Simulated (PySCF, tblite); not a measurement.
Isomers of C8H16N2, one GFN2-xTB conformer each. Single-point energies are computed at PBE0/pcSseg-1 (PySCF, gas phase, no added dispersion term), electronic only.

```json
{"SMILES": "CC(C)C1=NN(C)C[C@H]1C", "GFN2-xTB relative energy (kcal/mol)": "0.0"}
{"SMILES": "CCNN(C1CC1)C1CC1", "GFN2-xTB relative energy (kcal/mol)": "44.6"}
{"SMILES": "C=CN(NCCC)C1CC1", "GFN2-xTB relative energy (kcal/mol)": "43.5"}
```

Conformers: `[CH3:1][CH:2]([CH3:3])[C:4]1=[N:5][N:6]([CH3:7])[CH2:8][C@H:9]1[CH3:10]` with C1–C2–C4–N5 -60°, C4–N5–N6–C7 151°, N5–N6–C8–C9 -18°, N6–C8–C9–C10 -103°, C2–C4–C9–C8 173°; `[CH3:1][CH2:2][NH:3][N:4]([CH:5]1[CH2:6][CH2:7]1)[CH:8]1[CH2:9][CH2:10]1` with C1–C2–N3–N4 -168°, C2–N3–N4–C5 152°, N3–N4–C5–C6 -65°, N3–N4–C8–C9 162°; `[CH2:1]=[CH:2][N:3]([NH:4][CH2:5][CH2:6][CH3:7])[CH:8]1[CH2:9][CH2:10]1` with C1–C2–N3–N4 166°, C2–N3–N4–C5 -69°, N3–N4–C5–C6 176°, N4–C5–C6–C7 175°, C2–N3–C8–C9 -92°.

Problem. What does PBE0/pcSseg-1 give for the same structures?

Solution. 
```
               SMILES  PBE0/pcSseg-1 E (Eh)  PBE0/pcSseg-1 (kcal/mol)  GFN2-xTB (kcal/mol)  point group
CC(C)C1=NN(C)C[C@H]1C            -423.39565                       0.0                  0.0           C1
      C=CN(NCCC)C1CC1            -423.33189                      40.0                 43.5           C1
     CCNN(C1CC1)C1CC1            -423.32248                      45.9                 44.6           C1
```

Both levels put the same isomer lowest; measured from each level's own lowest isomer, the values differ by up to 3.5 kcal/mol (C=CN(NCCC)C1CC1: 43.5 against 40.0). As drawn, the lowest has a C=N bond, which the highest lacks; the highest has a three-membered ring and an N–H bond, which the lowest lacks.

Problem. Which frontier levels, dipoles and rotational constants go with these structures?

Solution. 
```csv
SMILES,"HOMO (eV, PBE0/pcSseg-1)",LUMO (eV),dipole (D),"A, B, C (MHz)"
CC(C)C1=NN(C)C[C@H]1C,-5.51,0.47,1.89,"1836, 1018, 792.1"
C=CN(NCCC)C1CC1,-5.55,1.07,1.50,"2061, 715.1, 577.4"
CCNN(C1CC1)C1CC1,-6.34,1.41,1.24,"1488, 1099, 690.1"
```

Problem. What happens when harmonic zero-point energies from GFN2-xTB frequencies are added?

Solution. 
```
               SMILES  ZPE (kcal/mol)  electronic (kcal/mol)  with ZPE (kcal/mol)
CC(C)C1=NN(C)C[C@H]1C           144.1                    0.0                  0.0
      C=CN(NCCC)C1CC1           143.2                   40.0                 39.1
     CCNN(C1CC1)C1CC1           143.6                   45.9                 45.5
```

The zero-point energies span 0.9 kcal/mol. The order is unchanged.

Timing: 3 of the runs behind this (PBE0/pcSseg-1 NMR shielding; inputs of 26 atoms) needed 66 s to 3.3 min of wall time each, on one thread (processor not recorded).
